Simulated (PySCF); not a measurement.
Isomers of C5H8F3N.

All values: PBE0/pcSseg-1 (PySCF) at GFN2-xTB geometries, gas phase, one conformer each.

Question: Rank by the highest IAO charge on any atom, highest value first.
A. `[CH3:1][C:2]([CH3:3])=[N:4][CH2:5][C:6]([F:7])([F:8])[F:9]` with C2–N4–C5–C6 180°
B. `[H]/[N:5]=[C:4](\[CH2:3][CH2:2][CH3:1])[C:6]([F:7])([F:8])[F:9]` with C1–C2–C3–C4 -179°, C2–C3–C4–N5 -3°
C. `[CH3:1][NH:2][C@H:3]([CH3:4])[C:5]([F:6])=[C:7]([F:8])[F:9]` with C1–N2–C3–C4 -173°, N2–C3–C5–F6 64°

Answer: A (+0.817 e), B (+0.792 e), C (+0.492 e).

Question: Rank by the lowest IAO charge on any atom, lowest value first.
A. `[CH3:1][NH:2][C@H:3]([CH3:4])[C:5]([F:6])=[C:7]([F:8])[F:9]` with C1–N2–C3–C4 -173°, N2–C3–C5–F6 64°
B. `[CH3:1][C:2]([CH3:3])=[N:4][CH2:5][C:6]([F:7])([F:8])[F:9]` with C2–N4–C5–C6 180°
C. `[F:1][C:2]([F:3])([F:4])[CH2:5][NH:6][CH:7]1[CH2:8][CH2:9]1` with C2–C5–N6–C7 -65°, C5–N6–C7–C8 164°

Answer: B (-0.469 e), A (-0.423 e), C (-0.392 e).

All values together:

| SMILES | μ (D) | HOMO (eV) | LUMO (eV) | lowest IAO charge (e) | highest IAO charge (e) | lowest Hirshfeld charge (e) | highest Hirshfeld charge (e) |
| --- | --- | --- | --- | --- | --- | --- | --- |
| [H]/N=C(\CCC)C(F)(F)F | 3.89 | -8.15 | -0.78 | -0.414 (C) | +0.792 (C) | -0.215 (N) | +0.254 (C) |
| CN[C@H](C)C(F)=C(F)F | 1.12 | -6.76 | 0.68 | -0.423 (C) | +0.492 (C) | -0.161 (N) | +0.141 (C) |
| CC(C)=NCC(F)(F)F | 4.51 | -7.43 | -0.21 | -0.469 (C) | +0.817 (C) | -0.169 (N) | +0.253 (C) |
| FC(F)(F)CNC1CC1 | 1.32 | -6.56 | 1.53 | -0.392 (N) | +0.784 (C) | -0.161 (N) | +0.255 (C) |

Conformers: `[H]/[N:5]=[C:4](\[CH2:3][CH2:2][CH3:1])[C:6]([F:7])([F:8])[F:9]` with C1–C2–C3–C4 -179°, C2–C3–C4–N5 -3°; `[CH3:1][NH:2][C@H:3]([CH3:4])[C:5]([F:6])=[C:7]([F:8])[F:9]` with C1–N2–C3–C4 -173°, N2–C3–C5–F6 64°; `[CH3:1][C:2]([CH3:3])=[N:4][CH2:5][C:6]([F:7])([F:8])[F:9]` with C2–N4–C5–C6 180°; `[F:1][C:2]([F:3])([F:4])[CH2:5][NH:6][CH:7]1[CH2:8][CH2:9]1` with C2–C5–N6–C7 -65°, C5–N6–C7–C8 164°.

Time and hardware: 4 timed runs behind this (PBE0/pcSseg-1 NMR shielding; inputs of 17 atoms) needed 24 s to 1.8 min of wall time each, on one thread of Arm Neoverse V2 (where recorded). Some hosts were shared with other jobs, which can slow a run.
